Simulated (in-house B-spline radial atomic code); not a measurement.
Whole-atom quantities along the 37-electron series, configuration 1s2 2s2 2p6 3s2 3p6 3d10 4s2 4p6 4d3/2(1). Breit and QED terms are first order and not part of the total energy; the density at the nucleus is averaged over the nuclear charge. Computed with an all-electron radial atomic-structure program (B-spline basis): Dirac-Hartree-Fock, jj configuration that fills j = l - 1/2 first, finite nuclei.

For ions that NIST doesn't list, the configuration is carried over from the isoelectronic series.

```json
{"ion": "Ds73+", "Z": "110", "E/Z² (Eh)": "-3.3143", "Σ<r²> (bohr²)": "0.82423", "n(0)/Z³ (bohr⁻³)": "18.25", "Lamb diamagnetic shielding (ppm)": "16745.3", "repulsion over attraction": "0.055202", "Breit energy (eV)": "1854.84", "vacuum polarisation (eV)": "-690.42"}
{"ion": "Rg74+", "Z": "111", "E/Z² (Eh)": "-3.3322", "Σ<r²> (bohr²)": "0.80293", "n(0)/Z³ (bohr⁻³)": "19.409", "Lamb diamagnetic shielding (ppm)": "17085.3", "repulsion over attraction": "0.054371", "Breit energy (eV)": "1921.49", "vacuum polarisation (eV)": "-738.16"}
{"ion": "Cn75+", "Z": "112", "E/Z² (Eh)": "?", "Σ<r²> (bohr²)": "?", "n(0)/Z³ (bohr⁻³)": "?", "Lamb diamagnetic shielding (ppm)": "?", "repulsion over attraction": "?", "Breit energy (eV)": "?", "vacuum polarisation (eV)": "?"}
{"ion": "Fl77+", "Z": "114", "E/Z² (Eh)": "-3.3879", "Σ<r²> (bohr²)": "0.74295", "n(0)/Z³ (bohr⁻³)": "23.264", "Lamb diamagnetic shielding (ppm)": "18172.9", "repulsion over attraction": "0.0519", "Breit energy (eV)": "2135.65", "vacuum polarisation (eV)": "-903.12"}
{"ion": "Mc78+", "Z": "115", "E/Z² (Eh)": "-3.4074", "Σ<r²> (bohr²)": "0.72417", "n(0)/Z³ (bohr⁻³)": "24.814", "Lamb diamagnetic shielding (ppm)": "18562.4", "repulsion over attraction": "0.051078", "Breit energy (eV)": "2212.33", "vacuum polarisation (eV)": "-967.22"}
{"ion": "Lv79+", "Z": "116", "E/Z² (Eh)": "?", "Σ<r²> (bohr²)": "?", "n(0)/Z³ (bohr⁻³)": "?", "Lamb diamagnetic shielding (ppm)": "?", "repulsion over attraction": "?", "Breit energy (eV)": "?", "vacuum polarisation (eV)": "?"}
{"ion": "Ts80+", "Z": "117", "E/Z² (Eh)": "-3.4477", "Σ<r²> (bohr²)": "0.68829", "n(0)/Z³ (bohr⁻³)": "28.174", "Lamb diamagnetic shielding (ppm)": "19383.6", "repulsion over attraction": "0.049443", "Breit energy (eV)": "2374.18", "vacuum polarisation (eV)": "-1110.12"}
{"ion": "Og81+", "Z": "118", "E/Z² (Eh)": "-3.4687", "Σ<r²> (bohr²)": "0.67114", "n(0)/Z³ (bohr⁻³)": "30.086", "Lamb diamagnetic shielding (ppm)": "19818.7", "repulsion over attraction": "0.048626", "Breit energy (eV)": "2459.79", "vacuum polarisation (eV)": "-1190.44"}
```

Q: Fill in the row of Cn75+.

A: E/Z² (Eh): -3.3503; Σ<r²> (bohr²): 0.7823; n(0)/Z³ (bohr⁻³): 20.597; Lamb diamagnetic shielding (ppm): 17435.6; repulsion over attraction: 0.053545; Breit energy (eV): 1990.4; vacuum polarisation (eV): -789.13.

Q: Fill in the row of Lv79+.

A: E/Z² (Eh): -3.4273; Σ<r²> (bohr²): 0.70596; n(0)/Z³ (bohr⁻³): 26.404; Lamb diamagnetic shielding (ppm): 18964.8; repulsion over attraction: 0.050261; Breit energy (eV): 2291.72; vacuum polarisation (eV): -1035.76.

Q: With what power of Z does the column «Σ<r²> (bohr²)» change over this range?

A: A fit of the logarithm of its size against log Z from Z = 110 to 118 has slope -2.93. Unscreened non-relativistic hydrogenic orbitals would give -2.

Timing: 8 timed runs behind this took 0.32 to 0.51 s of wall time each (median 0.49 s), on one thread (processor not recorded).
